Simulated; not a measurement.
The francium ion Fr+, configuration [Xe] 4f14 5d10 6s1 6p6 7p1 (not the ground configuration).

Calculated with a radial shooting solver on a logarithmic mesh with Libxc functionals: Dirac Kohn-Sham, BLYP, spin-unpolarised, spherical densities, finite nucleus; open shells are shared between the two j in proportion to 2j + 1; Fermi nuclear charge, rms radius 5.6951 fm.

Energy parts (Ry):
part                        energy
total                  -48636.5148
kinetic                 57901.6758
electron-nucleus      -124033.3076
Hartree                 18362.2807
exchange-correlation     -867.1636

Orbitals (lengths in bohr, moments of r in powers of bohr; r(max) is where P^2 peaks; r(90%) holds 90 % of the orbital's charge):
| orbital | occ. | eigenvalue (Ry) | r(90%) | <r> | r(max) | <1/r> |
|---|---|---|---|---|---|---|
| 1s1/2 | 2 | -7432.331 | 0.0273 | 0.01480 | 0.008954 | 111.3 |
| 2s1/2 | 2 | -1359.172 | 0.0969 | 0.06149 | 0.05277 | 27.82 |
| 2p1/2 | 2 | -1309.150 | 0.0843 | 0.05011 | 0.03815 | 27.79 |
| 2p3/2 | 4 | -1095.305 | 0.0969 | 0.05966 | 0.04646 | 21.37 |
| 3s1/2 | 2 | -335.8770 | 0.236 | 0.1599 | 0.1486 | 10.17 |
| 3p1/2 | 2 | -312.9704 | 0.227 | 0.1506 | 0.1380 | 10.09 |
| 3p3/2 | 4 | -264.4507 | 0.251 | 0.1679 | 0.1546 | 8.398 |
| 3d3/2 | 4 | -227.0787 | 0.226 | 0.1453 | 0.1194 | 8.301 |
| 3d5/2 | 6 | -216.9658 | 0.233 | 0.1505 | 0.1239 | 7.941 |
| 4s1/2 | 2 | -81.90410 | 0.502 | 0.3501 | 0.3322 | 4.345 |
| 4p1/2 | 2 | -71.73176 | 0.507 | 0.3495 | 0.3287 | 4.237 |
| 4p3/2 | 4 | -59.45519 | 0.557 | 0.3850 | 0.3617 | 3.654 |
| 4d3/2 | 4 | -42.94893 | 0.572 | 0.3850 | 0.3508 | 3.467 |
| 4d5/2 | 6 | -40.66459 | 0.587 | 0.3960 | 0.3606 | 3.341 |
| 4f5/2 | 6 | -19.08401 | 0.618 | 0.3944 | 0.3121 | 3.044 |
| 4f7/2 | 8 | -18.52383 | 0.626 | 0.4001 | 0.3164 | 2.996 |
| 5s1/2 | 2 | -17.11333 | 1.06 | 0.7504 | 0.7049 | 1.875 |
| 5p1/2 | 2 | -13.36978 | 1.13 | 0.7887 | 0.7309 | 1.760 |
| 5p3/2 | 4 | -10.73231 | 1.25 | 0.8711 | 0.8041 | 1.547 |
| 5d3/2 | 4 | -5.31336 | 1.49 | 1.013 | 0.8927 | 1.304 |
| 5d5/2 | 6 | -4.94561 | 1.54 | 1.045 | 0.9186 | 1.258 |
| 6s1/2 | 1 | -2.87768 | 2.47 | 1.730 | 1.568 | 0.7585 |
| 6p1/2 | 2 | -1.90401 | 2.86 | 1.975 | 1.746 | 0.6575 |
| 6p3/2 | 4 | -1.52628 | 3.22 | 2.222 | 1.953 | 0.5756 |
| 6d3/2 | 0 | -0.51485 | 5.35 | 3.513 | 2.841 | 0.3604 |
| 6d5/2 | 0 | -0.49086 | 5.55 | 3.649 | 2.955 | 0.3462 |
| 7s1/2 | 0 | -0.60390 | 6.21 | 4.329 | 3.873 | 0.2912 |
| 7p1/2 | 0.333333 | -0.41369 | 7.60 | 5.289 | 4.730 | 0.2367 |
| 7p3/2 | 0.666667 | -0.36539 | 8.33 | 5.824 | 5.277 | 0.2142 |

The highest occupied level is 7p3/2 at -4.971 eV. The configuration is held as typed, so some empty levels lie below it. The density falls to 0.001 e/bohr^3 at r = 4.77 bohr.

The calculation behind this took 0.28 s on one thread (processor not recorded).
